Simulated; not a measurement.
Total energies of CdMe(SeMe) (C2H6CdSe) from the program at PBE0-D4/def2-TZVP, gas phase (1 Eh = 27.2114 eV = 2625.5 kJ/mol). The reference geometry is relaxed at PBE-D4/def2-SVP.

| state | geometry | energy (Eh) |
| --- | --- | --- |
| charge 0 singlet | reference | -2648.80873 |
| charge 1 doublet | reference | -2648.51095 |
| charge 1 doublet | relaxed at PBE-D4/def2-SVP | -2648.51568 |
| free Cd atom (singlet) | – | -167.77479 |
| free C atom (triplet) | – | -37.80537 |
| free H atom (doublet) | – | -0.50104 |
| free Se atom (triplet) | – | -2401.20505 |

In the def2 sets Cd takes a core potential; there is no spin–orbit coupling.

(1) Work out the vertical ionisation energy to the doublet.

(2) How much does the charge 1 doublet relax, and what is the adiabatic ionisation energy?

(3) What is the binding energy per atom against free atoms?

(1) E(charge 1 doublet) − E(charge 0 singlet) = -2648.51095 − (-2648.80873) = 0.29778 Eh = 8.10 eV. For comparison, −ε of the highest occupied level is 6.12 eV at this level, 1.98 eV less.

(2) Relaxation: -2648.51095 − (-2648.51568) = 0.00473 Eh = 0.13 eV. Adiabatic ionisation energy: 0.29305 Eh = 7.97 eV, without zero-point energy. 

(3) Atoms: 1 × (-167.77479) + 2 × (-37.80537) + 6 × (-0.50104) + 1 × (-2401.20505) = -2647.59682 Eh. Binding: -2647.59682 − (-2648.80873) = 1.21191 Eh = 32.98 eV, or 3.30 eV for each of 10 atoms (no zero-point energy, no counterpoise term).

Cost: 3 timed runs behind this (PBE0-D4/def2-TZVP single point; inputs of 10 atoms) took 5.5 to 13 s of wall time each, on 4 threads of Intel Xeon at 2.5 GHz. Launch command: `dft run in.yaml --threads 4 --pin off --events-out ev --progress --plain --max-ram 3916MiB`. The hosts were shared with other jobs. The program was a development build.
